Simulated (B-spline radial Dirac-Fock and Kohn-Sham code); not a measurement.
A summary of the ionisation energies of uranium (Z = 92) against charge, from Dirac-Fock (average of configuration) total-energy differences with a finite nucleus, the Breit interaction including its frequency dependence, and self-energy and vacuum-polarisation corrections and from the NIST table. The largest relative steps of the computed values, from charge +5 on, come at U⁶⁺ (86 electrons left, 60.72 to 92.43 eV); U¹⁴⁺ (78 electrons left, 227.5 to 326.7 eV); U⁶⁴⁺ (28 electrons left, 4597.5 to 7468.2 eV); U⁸²⁺ (10 electrons left, 12164.6 to 26562.2 eV). The median of |NIST − computed| / NIST over the 90 ions is 1.41 %.

```
charge  computed (eV)  NIST (eV)
     0           4.51    6.19405
     6          92.43         89
    12          209.4        210
    18          434.4        431
    24          739.3        730
    30         1050.4       1070
    36         1556.5       1520
    42         1979.9       1990
    48         2743.7       2718
    54         3189.0       3228
    60         4010.1       4214
    66         7814.9       7730
    72         8893.3       9030
    78        10727.9      11410
    84        27490.5      26150
```
